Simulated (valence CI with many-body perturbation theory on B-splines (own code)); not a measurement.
Results of a calculation; reference values are marked as such.
**Cn XLVIII: what the settings do**

Method: relativistic CI+MBPT: five valence electrons over a frozen Dirac-Fock core [Kr] 4d10 4f14, a basis of 6 s, 6 p, 5 d, 3 f, 1 g functions for each j, with the one-electron correlation potential Σ1 (screened to all orders), the two-electron term Σ2, the three-electron term Σ3, Breit, model QED; selected single and double excitations, second order for the rest, scaled by the run's own slope (own B-spline code, finite nucleus).

The last digits are not significant, and no measured levels were compared; by estimate large intervals hold to a few tenths of a per cent, small ones and those within an open d or f shell to about a per cent. The list stops below the first excitations out of the core. The start configuration was taken from a lighter ion of the sequence.

The reference run has the lowest level (5s^2 5p1/2^2 5p3/2) J=3/2 and an ionisation energy of 1982.03 eV. Its largest variational space holds 9999 state functions.

Levels are named by their leading jj configuration (3d3/2^4 stands for four electrons in 3d with j = 3/2), which in mixed levels can hold well under half, so a name can repeat and another be missing.

Changed runs:
A. box radius (bohr) 3.111 → 1.58
B. screening of Σ1 on → off
C. size limit of the variational space 10000 → 3000; second order for the rest on → off
D. cutoff of virtual states (hartree) 25088 → 450.67 (bad on purpose)

Excitation energies of the reference run in cm⁻¹, and shifts in cm⁻¹:

| Level | Reference | A | B | C | D |
| --- | --- | --- | --- | --- | --- |
| (5s^2 5p1/2^2 5d3/2) J=3/2 | 1369900 | +18 | +267 | +152 | +69 |
| (5s^2 5p1/2^2 5d5/2) J=5/2 | 1781410 | +24 | +449 | +343 | +131 |
| (5s^2 5p1/2 5p3/2^2) J=3/2 | 2120380 | +13 | +1266 | +67 | -575 |
| (5s^2 5p1/2 5p3/2^2) J=5/2 | 2155400 | +13 | +1264 | +217 | -571 |
| (5s^2 5p1/2 5p3/2^2) J=1/2 | 2205240 | +13 | +1266 | -223 | -570 |
| Ionisation energy (eV) | 1982.03 | +0.0048 | +0.20 | -0.031 | -0.14 |

Time and hardware: 5 timed runs behind this took 48 to 72 s of wall time each (median 66 s), on one thread of Arm Neoverse V2. The hosts were shared, so the times are rough.
